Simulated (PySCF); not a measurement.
AcO: energy against distance

Set-up: Ac ANO-RCC-VDZP, O ANO-RCC-VDZP; spin-free X2C with a Gaussian nucleus (PySCF 2.14). Energies in eV from Ac (6d1 7s2) + O in their ground configurations at the same level. State: doublet, about 0.2 electrons in the 5f shell (Mulliken).

```json
{"R (Å)": "1.767", "M06-L": "-5.814", "LC-ωPBE": "-6.416"}
{"R (Å)": "1.845", "M06-L": "-6.385", "LC-ωPBE": "-6.946"}
{"R (Å)": "1.904", "M06-L": "-6.600", "LC-ωPBE": "-7.120"}
{"R (Å)": "1.963", "M06-L": "-6.677", "LC-ωPBE": "-7.148"}
{"R (Å)": "2.022", "M06-L": "-6.647", "LC-ωPBE": "-7.061"}
{"R (Å)": "2.100", "M06-L": "-6.484", "LC-ωPBE": "-6.812"}
{"R (Å)": "2.199", "M06-L": "-6.142", "LC-ωPBE": "-6.350"}
{"R (Å)": "2.316", "M06-L": "-5.613", "LC-ωPBE": "-5.660"}
```

Q: Put a parabola through the three lowest points of the M06-L curve and estimate Re, k and ωe (reduced mass 14.94 u; 1 eV/Å² = 0.16022 mdyn/Å; ωe = 1302.8·√(k/μ) cm⁻¹).

A: Through R = 1.904, 1.963, 2.022 Å the second-order coefficient is 15.4 eV/Å², so Re ≈ 1.976 Å, k ≈ 4.92 mdyn/Å and ωe ≈ 748 cm⁻¹. A polynomial fit of higher order to the unrounded M06-L energies gives Re = 1.974 Å, k = 4.68 mdyn/Å, ωe = 729 cm⁻¹; anharmonicity and rounding make the difference.

The higher-order fit for each curve: M06-L: Re = 1.974 Å, ωe = 729 cm⁻¹, De = 6.68 eV; LC-ωPBE: Re = 1.946 Å, ωe = 800 cm⁻¹, De = 7.15 eV.

These are scalar-relativistic numbers at best; spin–orbit coupling would shift them, the dissociation energy most. With d or f electrons several states lie close, and the lowest PBE0 determinant need not be the measured ground state.
